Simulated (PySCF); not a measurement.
Start geometry of `C[C](=S)[GeH2][SH]` from GFN2-xTB (Å):
```
atom  x, y, z in Å
C1    -1.504   -0.737   -0.008
C2    -0.623    0.325   -0.546
S3    -0.867    1.054   -1.983
Ge4    1.024    0.832    0.510
S5     2.448   -0.834    0.500
H6    -0.963   -1.626    0.161
H7    -1.905   -0.394    0.958
H8    -2.335   -0.910   -0.697
H9     1.582    2.076   -0.085
H10    0.656    1.066    1.978
H11    2.524   -0.877   -0.805
```

Q: What comes out of this run: PySCF 2.14.0, PBE0-D3(BJ)/def2-SVP geometry optimisation, gas phase?

A: 
```
atom  x, y, z in Å
C1    -1.1883   -1.1057    0.0207
C2    -0.7803    0.2354   -0.4848
S3    -1.5021    1.0138   -1.7132
Ge4    0.7456    1.1105    0.4113
S5     2.4554   -0.3282    0.5135
H6    -0.3105   -1.7729    0.0720
H7    -1.5544   -1.0113    1.0590
H8    -1.9757   -1.5546   -0.6005
H9     1.1187    2.3838   -0.3572
H10    0.4120    1.3924    1.8885
H11    2.6201   -0.3764   -0.8271
```

The energy falls by 0.151 eV over 18 energy and gradient evaluations, the largest force component goes from 0.0319 to 2.7e-04 Eh/bohr, and the atoms move by 0.218 Å rms after alignment. The bond that changes most is C1–H6 (methyl carbon to methyl hydrogen), which lengthens by 0.049 Å. Bonds longer at the end by more than 0.005 Å: 7 of 10; shorter: 2. Among the angles that change most is H6–C1–H7, from 108.0° to 105.7°. Among the dihedrals that turn most is S3–C2–Ge4–H9, from 14° to -7°. Rotational constants go from 3291, 1101, 1042 to 3527, 1129, 990.1 MHz. The orientation of the end geometry is arbitrary; only internal coordinates are fixed.

The run used 126 basis functions and 128 SCF cycles in all. On Arm Neoverse N1, one thread (shared host), this took 3.8 min and 0.54 GiB of memory at its peak.

Not checked by PBE0-D3(BJ)/def2-SVP frequencies. The numbers are those of one conformer.
